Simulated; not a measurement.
**Counterpoise correction, worked out**

The pair of Li⁺ (SMILES [Li+], atom 1) and CHF3 (SMILES FC(F)F, atoms 2–6), both closed shells, in one local arrangement (a lower one may exist), relaxed at PBE0-D4/def2-TZVP:

```
6
angstrom
Li 0.2484 0.2636 -2.0349
F -0.7298 0.7854 -0.3494
C -0.0387 -0.0371 0.5012
F -0.8172 -0.9923 0.8902
F 0.9283 -0.5542 -0.3205
H 0.4090 0.5346 1.3135
```

Basis: def2-TZVPPD; cores frozen in the correlated methods. The outer core shell of Li, Na, Mg and K is correlated.

CCSD(T) total energies in eV:

| system | geometry | basis functions | energy |
| --- | --- | --- | --- |
| pair | pair | all | -9392.67427 |
| Li⁺ | as in the pair | all (partner as ghosts) | -197.84841 |
| CHF3 | as in the pair | all (partner as ghosts) | -9193.93511 |
| Li⁺ | as in the pair | its own | -197.84251 |
| CHF3 | as in the pair | its own | -9193.92215 |
| Li⁺ | free (PBE0-D4 minimum) | its own | -197.84251 |
| CHF3 | free (PBE0-D4 minimum) | its own | -9194.03986 |

(1) Work out the interaction energy with and without the counterpoise correction, the superposition error, and the binding energy from the relaxed fragments.

The T1 diagnostic stays at or below 0.013.

Results:

(1) Without correction: -9392.67427 − (-197.84251) − (-9193.92215) = -0.90961 eV.
With correction (each fragment in the whole basis): -9392.67427 − (-197.84841) − (-9193.93511) = -0.89075 eV = -20.54 kcal/mol.
The superposition error is the difference, 0.01886 eV, 2 % of the uncorrected value: each fragment borrows its partner's functions.
Deformation from the free shapes: 0.00000 eV for Li⁺ and 0.11771 eV for CHF3.
Binding energy from relaxed fragments: -0.89075 + 0.00000 + 0.11771 = -0.77304 eV = -17.83 kcal/mol (electronic, without zero-point energy; negative means bound). For comparison, the corrected interaction energy by CCSD(T) at an estimated basis limit (MP2 extrapolated from triple and quadruple zeta, plus CCSD(T) − MP2 in triple zeta) is -0.928 eV; triple zeta with the correction binds less.

For scale, one of the runs: CCSD(T)/def2-TZVPPD, 196 basis functions, launched by `dft run in.yaml --threads 4 --pin off --events-out ev --progress --plain --max-ram 9574MiB`. Hardware: 4 CPU threads of an Intel Xeon Platinum 8259CL, shared host. Wall time 32 s; peak host memory 2.7 GiB.
